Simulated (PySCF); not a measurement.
# Löwdin shares of the frontier orbitals

Species: C8H7F.
Geometry (GFN2-xTB, Å), atoms numbered from 1 in this order:
```
atom  x, y, z in Å
C1     3.5996    0.8695   -0.0716
C2     2.4408    0.5575    0.0089
C3     1.1070    0.1517    0.1193
C4    -0.0140    0.8989    0.0840
C5    -1.1849    0.0514    0.2649
C6    -2.5714    0.5891    0.2904
C7    -0.7874   -1.2225    0.4019
C8     0.7048   -1.3053    0.2568
F9     1.3302   -1.9649    1.2882
H10    4.6054    1.1587   -0.1421
H11   -0.0592    1.9658   -0.0424
H12   -3.2903   -0.2076    0.4624
H13   -2.8018    1.0773   -0.6563
H14   -2.6706    1.3329    1.0802
H15   -1.3932   -2.0919    0.5720
H16    0.9774   -1.8517   -0.6605
```

Level of theory: PySCF 2.14.0, density-fitted response routines, TDDFT CAM-B3LYP/def2-SVPD, vertical, gas phase, core orbitals frozen in the response.

Kohn–Sham orbitals with the atoms that hold most of them (Löwdin shares over 4%, at most four atoms; ? is withheld):

```json
{"orbital": "HOMO-3", "ε (eV)": "-10.91", "atoms": "F9 22%, C8 16%, C2 10%, H16 10%"}
{"orbital": "HOMO-2", "ε (eV)": "-9.87", "atoms": "C2 18%, C1 17%, C5 17%, C7 14%"}
{"orbital": "HOMO-1", "ε (eV)": "-9.43", "atoms": "?"}
{"orbital": "HOMO", "ε (eV)": "-7.62", "atoms": "?"}
{"orbital": "LUMO", "ε (eV)": "-0.78", "atoms": "C4 20%, C3 17%, C7 13%, C5 12%"}
{"orbital": "LUMO+1", "ε (eV)": "1.27", "atoms": "C6 26%, C4 10%, H13 8%, H14 8%"}
{"orbital": "LUMO+2", "ε (eV)": "1.69", "atoms": "C1 27%, C2 13%, C6 8%, C8 7%"}
```

Problem. Which atoms hold the HOMO-1, and with what shares?

Solution. C1 (bonded to C and H) 39%; C2 (bonded to 2 C) 37%; C3 (bonded to 3 C) 7%; C8 (bonded to 2 C, F and H) 5%.

Problem. Which atoms hold the HOMO, and with what shares?

Solution. C7 (bonded to 2 C and H) 21%; C3 (bonded to 3 C) 16%; C1 (bonded to C and H) 15%; C4 (bonded to 2 C and H) 14%.

Problem. How does S1 compare with the orbital gap of 6.85 eV?

Solution. S1 is at 3.99 eV (f = 0.161), 2.86 eV below the gap, made of HOMO→LUMO (96%). Without the coupling terms of the response equations the lowest excitation would equal the gap.

Problem. One configuration dominates each of S1, S2 and S4. Which, and how do the shares of the two leading atoms of either orbital change from the occupied to the empty one?

Solution. 
- S1 (3.99 eV, f 0.161), HOMO→LUMO (96%): C7 21% → 13%, C3 16% → 17%, C4 14% → 20%
- S2 (5.04 eV, f 0.0025), HOMO-1→LUMO (92%): C1 39% → at most 12%, C2 37% → at most 12%, C4 at most 5% → 20%, C3 7% → 17%
- S4 (6.05 eV, f 0.072), HOMO-2→LUMO (80%): C2 18% → at most 12%, C1 17% → at most 12%, C4 at most 14% → 20%, C3 at most 14% → 17%

Löwdin shares depend on the basis, the more so with diffuse functions.

The TDDFT CAM-B3LYP/def2-SVPD run behind this (16 atoms in its input) took 80 s (wall time) on one thread of Arm Neoverse V1, with a peak memory of 1.1 GiB. The host was shared with other jobs.
